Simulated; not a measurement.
C2H4F2Ge can be A, `F/C=[CH]\[GeH2][F]`, or B, `FC(F)=[CH][GeH3]`.

Isolated molecules relaxed with PBE0-D4/def2-TZVP; ΔE leaves out vibrations. CCSD(T)/CBS adds triple-zeta CCSD(T) − MP2 to the extrapolated MP2 energy (def2 sets, frozen cores). Functionals use def2-TZVPP. For Ge outer-core shells are correlated without core-valence functions, which leaves a few kJ/mol of doubt a bond. Scalar relativity is left out up to krypton. One conformer a species, not always the lowest.

(1) Which is lower in electronic energy at CCSD(T)/CBS, and by how much? (Estimate.)

(2) Give E(B) − E(A) in kcal/mol with CCSD(T)/def2-TZVPP, PBE-D4, B2PLYP, CCSD/def2-TZVPP, HF/def2-TZVPP, ωB97M-V, MP2/def2-TZVPP. (Estimate.)

Largest T1 diagnostic: 0.012.

Answers

(1) The program gave: A, by 28.9 kcal/mol.

(2) The calculation gave: CCSD(T)/def2-TZVPP 28.0, PBE-D4 24.6, B2PLYP 28.6, CCSD/def2-TZVPP 28.4, HF/def2-TZVPP 29.8, ωB97M-V 26.8, MP2/def2-TZVPP 29.4. None reverses the order clearly.

Wall-clock times of runs on species here (9 atoms): PBE-D4/def2-TZVPP single point (2 runs), 2.4 to 3.7 s each; CCSD(T)/def2-TZVPP single point (2 runs), 3 to 5 min each. They ran on 4 threads of Arm Neoverse N1 or Arm Neoverse V1. The hosts were shared, and the program was a development build.
